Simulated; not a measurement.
The numbers below are computed, except where a source is named.
All-electron atom: Ar9+ in [He] 2s2 2p(1/2: 2, 3/2: 3).

Code: a radial shooting solver on a logarithmic mesh with Libxc functionals. Model: Dirac Kohn-Sham, BLYP, spin-unpolarised, spherical densities, finite nucleus; Fermi nuclear charge, rms radius 3.4274 fm.

Energy parts (Ry):
| part | energy |
|---|---|
| total | -985.25203 |
| kinetic | 992.07431 |
| electron-nucleus | -2188.19861 |
| Hartree | 260.26913 |
| exchange-correlation | -49.39686 |

Orbitals (lengths in bohr, moments of r in powers of bohr; r(max) is where P^2 peaks):
orbital  occ.  eigenvalue (Ry)      <r>      <r^4>   r(max)     <r^2>  small-component weight
1s1/2       2        -248.0178  0.08562  0.0002502  0.05603  0.009858                4.12e-03
2s1/2       2        -37.99984   0.4001    0.06228   0.3322    0.1890                7.10e-04
2p1/2       2        -33.52539   0.3567    0.04986   0.2713    0.1566                6.91e-04
2p3/2       3        -33.34394   0.3588    0.05086   0.2731    0.1583                6.86e-04

The highest occupied level is 2p3/2 at -453.67 eV. The density falls to 0.001 e/bohr^3 at r = 1.27 bohr. Summed over all electrons, <r^2> = 1.186 bohr^2, which gives a Langevin (diamagnetic) susceptibility term of -0.939 x 10^-6 cm^3/mol. The electron density at the nucleus is 4334 e/bohr^3.

Cost: the run behind this took 0.06 s on one thread (processor not recorded).
